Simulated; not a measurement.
Exchange energies: the exact (Fock) value of the Kohn-Sham orbitals and density-functional approximations, as 100 (|E| - |E exact|)/|E exact|, negative where the magnitude is too small. Species: Cr+ [Ar] 3d5; Rb [Kr] 5s1; Cu [Ar] 3d10 4s1; Be [He] 2s2. Method: non-relativistic Kohn-Sham, PBE, spin-polarised, spherical densities, point nucleus; computed with a radial shooting solver on a logarithmic mesh with Libxc functionals. Every spin shell is full or empty, so the densities are truly spherical. Functionals are evaluated on that one density, not self-consistently.

functional            Cr+        Rb        Cu        Be
exact (hartree)  -47.5466  -97.8067  -65.5486  -2.65953
LDA                 -6.54     -5.47     -5.62    -13.15
B88                 +0.24     +0.06     +0.55     -0.16
PBEsol              -2.81     -2.50     -2.27     -5.37
RPBE                +0.12     -0.17     +0.37     +0.68
PW91                +0.16     +0.02     +0.50     -0.63
WC                  -1.06     -0.96     -0.60     -3.08
G96                 +0.41     +0.33     +0.77     -0.18
EV93                +0.74     -0.05     +0.71     +4.89
APBE                +0.72     +0.42     +0.98     +0.62
SCAN                +0.41     +0.25     +0.59     -0.17
MS2                 0.00     -0.44     +0.08     +0.61
MVS                 +0.05     +0.04     +0.32     -0.32

Run times: 4 timed runs behind this needed 0.15 to 0.31 s of wall time each, on one thread (processor not recorded).
